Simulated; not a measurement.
Reactions of `C=C[SiH2][SiH](O)O`.

Program: an electronic-structure code. Geometries: PBE0-D4/def2-TZVP. ΔE: electronic, gas phase. CCSD(T)/CBS is the MP2 limit (def2-TZVPP, def2-QZVPP) plus CCSD(T) − MP2 in def2-TZVPP, frozen cores. This one scheme is used for every species. DFT in def2-TZVPP. For As outer-core shells are correlated without core-valence functions, which leaves a few kJ/mol of doubt a bond. Scalar relativity is left out up to krypton. Each species was taken in one conformer, which may not be the lowest.

```tsv
reaction	CCSD(T)/CBS(def2) (kcal/mol)
`C=C[SiH2][SiH](O)O` + H₂ → `C=C[SiH3]` + `O[SiH2]O`	-7.4
`C=C[SiH2][SiH](O)O` + `[AsH3]` → `C=C[SiH2][AsH2]` + `O[SiH2]O`	-11.0
`C=C[SiH2][SiH](O)O` + HCl → `C=C[SiH2]Cl` + `O[SiH2]O`	?
`C=C[SiH2][SiH](O)O` + `BN` → `BN[SiH2]C=C` + `O[SiH2]O`	?
`C=C[SiH2][SiH](O)O` + `O=CO` → `C=C[SiH2][SiH2]O` + `O=C(O)O`	?
`C=C[SiH2][SiH](O)O` + `F[SiH](F)[AlH2]` → `O[SiH](O)[SiH](F)F` + `C=C[SiH2][AlH2]`	0.0
`C=C[SiH2][SiH](O)O` + `O=CN[SiH3]` → `C=CN([SiH3])C=O` + `O[SiH](O)[SiH3]`	10.1
`C=C[SiH2][SiH](O)O` + `C[SiH](F)S` → `C[SiH](F)S[SiH](O)O` + `C=C[SiH3]`	-22.7
`C=C[SiH2][SiH](O)O` + `CNC` → `CN(C)[SiH](O)O` + `C=C[SiH3]`	-20.6
`C=C[SiH2][SiH](O)O` + `CC` → `O[SiH](O)[SiH3]` + `C=CCC`	6.6
```

(1) Fill in the missing values. (Estimate.)

Largest T1 diagnostic: 0.016, for `O=CO`.

Answers

(1) The calculation gave: `C=C[SiH2][SiH](O)O` + HCl → `C=C[SiH2]Cl` + `O[SiH2]O`: -26.8 kcal/mol; `C=C[SiH2][SiH](O)O` + `BN` → `BN[SiH2]C=C` + `O[SiH2]O`: -13.9 kcal/mol; `C=C[SiH2][SiH](O)O` + `O=CO` → `C=C[SiH2][SiH2]O` + `O=C(O)O`: +26.5 kcal/mol.

Wall times of runs on species here (2 to 15 atoms): PBE0-D4/def2-TZVPP single point (25 runs), 0.05 to 7.5 s each on 2 to 4 threads, plus one NVIDIA H100 GPU for 3 of the runs; PBE0-D4/def2-TZVP vibrational analysis (18 runs), 0.15 s to 5 min each on 2 to 4 threads, plus one NVIDIA H100 GPU for one of the runs. They ran on various AMD EPYC, Arm Neoverse and Intel Xeon processors (where recorded). Some hosts and some GPUs were shared with other jobs. The program was a development build.
